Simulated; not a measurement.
The same ligand exchange along the group N, As, Sb.

Isolated molecules relaxed with PBE0-D4/def2-TZVP; ΔE leaves out vibrations. CCSD(T)/CBS is the MP2 limit (def2-TZVPP, def2-QZVPP) plus CCSD(T) − MP2 in def2-TZVPP, frozen cores. This one scheme is used for every species. DFT in def2-TZVPP. def2 core potentials past Kr. For As, Sb outer-core shells are correlated without core-valence functions, which leaves a few kJ/mol of doubt a bond. Scalar relativity is left out up to krypton. One conformer a species, not always the lowest.

| reaction | CCSD(T)/CBS(def2) (kJ/mol) |
| --- | --- |
| `N[SiH2]CO` + HCl → `OC[SiH2]Cl` + NH₃ | -50 |
| `OC[SiH2][AsH2]` + HCl → `OC[SiH2]Cl` + arsine | -67 |
| `OC[SiH2][SbH2]` + HCl → `OC[SiH2]Cl` + stibine | ? |

Problem. Fill in the missing values. (Best estimate.)

Solution. Computed: `OC[SiH2][SbH2]` + HCl → `OC[SiH2]Cl` + stibine: -58.8 kJ/mol.

Largest T1 diagnostic: 0.014, for `[SbH3]`.

Wall times of runs on species here: CCSD(T)/def2-TZVPP single point (8 runs), 0.25 s to 7.9 min each. They ran on 2 to 4 threads of various AMD EPYC and Arm Neoverse processors (where recorded). Some shared hosts; development build.
